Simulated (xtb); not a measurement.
The aim was a calculation of C₆H₁₃O, charge -1, singlet, geometry from GFN2-xTB (a state made from the parent by changing its charge) with GFN2-xTB with ALPB(water) (xtb 6.7.1).

Input for xtb:
```
$ xtb mol.xyz --gfn 2 --chrg -1 --uhf 0 --alpb water --json

# file mol.xyz
20

C    -3.14149509    1.73123130   -1.96378891
C    -2.28968078    1.39105886    0.77071473
C    -3.26826121   -1.12159480    1.79231896
C     0.59497073    1.43042949    0.98872124
C     2.02666857   -0.53372884   -0.78322914
C     4.89590908   -0.28142002   -0.01076671
O     1.18579443   -2.85689145   -0.76086035
H    -2.48147030    0.12598252   -3.05618486
H    -2.35184487    3.45474036   -2.76984600
H    -5.19941771    1.83007295   -2.08691069
H    -3.07246511    2.97322881    1.89675379
H    -2.06486555   -2.57149144    0.92687786
H    -5.25018777   -1.42351034    1.31035244
H    -3.06455948   -1.21040539    3.84020613
H     1.09541475    1.00225996    2.94978013
H     1.29714745    3.33251293    0.55145170
H     1.95868550    0.38697711   -2.75646961
H     5.54999444    1.67429292   -0.12373912
H     5.15389660   -0.97182620    1.91164094
H     6.03464897   -1.44355884   -1.27085072
```

The log (banner, timings and long lists left out):

```
   ID    Z sym.   atoms
    1    6 C      1-6
    2    8 O      7
    3    1 H      8-20

           -------------------------------------------------
          |                Calculation Setup                |
           -------------------------------------------------

molecular fragmentation (1/2 indicates fragments):
12222222222222222222
# atoms in fragment 1/2:     1    19
 fragment masses (1/2) :       12.01       89.16
CMA distance (Bohr)    :   8.858
constraining FC (au)   :  0.0500

           -------------------------------------------------
          |                 G F N 2 - x T B                 |
           -------------------------------------------------

      * Solvation model:               ALPB
        Solvent                        water
        Parameter file                 internal GFN2-xTB/ALPB
        Dielectric constant                8.0200E+01
        Reference state                gsolv [1 M gas/solution]
        Free energy shift                  1.0808E-03 Eh       6.7819E-01 kcal/mol
        Temperature                        2.9815E+02 K
        Density                            1.0000E+00 kg/L
        Solvent mass                       1.8000E+01 g/mol
        Interaction kernel             P16
        Born radius scaling (c1)           1.4744E+00
        Born radii integrator          GBOBC
        Born offset                        0.0000E+00 a0       0.0000E+00 AA
        H-bond correction              true
        Ion screening                  false
        Surface tension                    1.0000E-05 Eh       1.5569E+01 dyn/cm
        Grid points                               230 per atom

          ...................................................
          :                      SETUP                      :
          :.................................................:
          :  # basis functions                  41          :
          :  # atomic orbitals                  41          :
          :  # shells                           27          :
          :  # electrons                        44          :
          :  max. iterations                   250          :
          :  Hamiltonian                  GFN2-xTB          :
          :  restarted?                      false          :
          :  GBSA solvation                   true          :
          :  PC potential                    false          :
          :  electronic temp.          300.0000000     K    :
[...]
         :: total energy             -21.192465315147 Eh    ::
[...]
 ---------------------------------------------------------------------------
     1   6 C    2.761 --     8 H    0.819    10 H    0.808     9 H    0.676
                             2 C    0.377
     2   6 C    2.521 --    11 H    0.882     3 C    0.385     1 C    0.377
                             4 C    0.281     9 H    0.128
     3   6 C    2.711 --    14 H    0.801    12 H    0.739    13 H    0.683
                             2 C    0.385
     4   6 C    2.453 --    15 H    0.870    16 H    0.802     2 C    0.281
                             5 C    0.220
     5   6 C    2.539 --     7 O    0.971    17 H    0.753     6 C    0.298
                             4 C    0.220
     6   6 C    2.702 --    19 H    0.822    20 H    0.816    18 H    0.640
                             5 C    0.298
     7   8 O    1.147 --     5 C    0.971
     8   1 H    0.945 --     1 C    0.819
     9   1 H    0.890 --     1 C    0.676     2 C    0.128
    10   1 H    0.934 --     1 C    0.808
    11   1 H    0.937 --     2 C    0.882
    12   1 H    0.949 --     3 C    0.739
    13   1 H    0.894 --     3 C    0.683
    14   1 H    0.937 --     3 C    0.801
    15   1 H    0.954 --     4 C    0.870
    16   1 H    0.911 --     4 C    0.802
    17   1 H    0.867 --     5 C    0.753
    18   1 H    0.842 --     6 C    0.640
    19   1 H    0.947 --     6 C    0.822
    20   1 H    0.936 --     6 C    0.816
 ---------------------------------------------------------------------------

Topologies differ in total number of bonds
Writing topology from bond orders to xtbtopo.mol

molecular dipole:
                 x           y           z       tot (Debye)
 q only:       -0.524       6.440       0.124
   full:       -0.493       6.096       0.157      15.551
molecular quadrupole (traceless):
                xx          xy          yy          xz          yz          zz
 q only:      -21.749      44.437      15.886     -16.646      -8.419       5.863
  q+dip:      -22.918      42.958      15.247     -15.939      -8.430       7.671
   full:      -21.325      43.054      14.408     -15.604      -8.189       6.917

           -------------------------------------------------
          | TOTAL ENERGY              -21.192465315147 Eh   |
          | GRADIENT NORM               0.210252808192 Eh/α |
          | HOMO-LUMO GAP               0.078562925094 eV   |
           -------------------------------------------------

normal termination of xtb
```

Question: Diagnose this run.

Answer: Coordinates in bohr were typed where the program reads ångström. The run ends without an error, but with the wrong result: -21.19247 Eh against -23.80759 Eh for the correct input (2.62 Eh). Signs: gap 0.08 eV in place of 10.03 eV; gradient norm 0.210 Eh/bohr in place of 0.037 Eh/bohr. Mend: convert the coordinates to ångström or declare the unit.
```diff
-C    -3.14149509    1.73123130   -1.96378891
-C    -2.28968078    1.39105886    0.77071473
-C    -3.26826121   -1.12159480    1.79231896
-C     0.59497073    1.43042949    0.98872124
-C     2.02666857   -0.53372884   -0.78322914
-C     4.89590908   -0.28142002   -0.01076671
-O     1.18579443   -2.85689145   -0.76086035
-H    -2.48147030    0.12598252   -3.05618486
-H    -2.35184487    3.45474036   -2.76984600
-H    -5.19941771    1.83007295   -2.08691069
-H    -3.07246511    2.97322881    1.89675379
-H    -2.06486555   -2.57149144    0.92687786
-H    -5.25018777   -1.42351034    1.31035244
-H    -3.06455948   -1.21040539    3.84020613
-H     1.09541475    1.00225996    2.94978013
-H     1.29714745    3.33251293    0.55145170
-H     1.95868550    0.38697711   -2.75646961
-H     5.54999444    1.67429292   -0.12373912
-H     5.15389660   -0.97182620    1.91164094
-H     6.03464897   -1.44355884   -1.27085072
+C     -1.66240761     0.91612815    -1.03919234
+C     -1.21164689     0.73611665     0.40784467
+C     -1.72948935    -0.59352241     0.94845435
+C      0.31484495     0.75695069     0.52320875
+C      1.07246682    -0.28243714    -0.41446701
+C      2.59080351    -0.14892106    -0.00569750
+O      0.62749539    -1.51180185    -0.40262996
+H     -1.31313753     0.06666708    -1.61726338
+H     -1.24454271     1.82816987    -1.46573938
+H     -2.75141336     0.96843290    -1.10434558
+H     -1.62587852     1.57336493     1.00371888
+H     -1.09267979    -1.36077467     0.49048264
+H     -2.77827972    -0.75328923     0.69340865
+H     -1.62169504    -0.64051895     2.03214957
+H      0.57966852     0.53037313     1.56095642
+H      0.68642087     1.76348990     0.29181567
+H      1.03649173     0.20477947    -1.45866090
+H      2.93693058     0.88599766    -0.06547992
+H      2.72732463    -0.51426828     1.01159682
+H      3.19339871    -0.76389844    -0.67250524
```
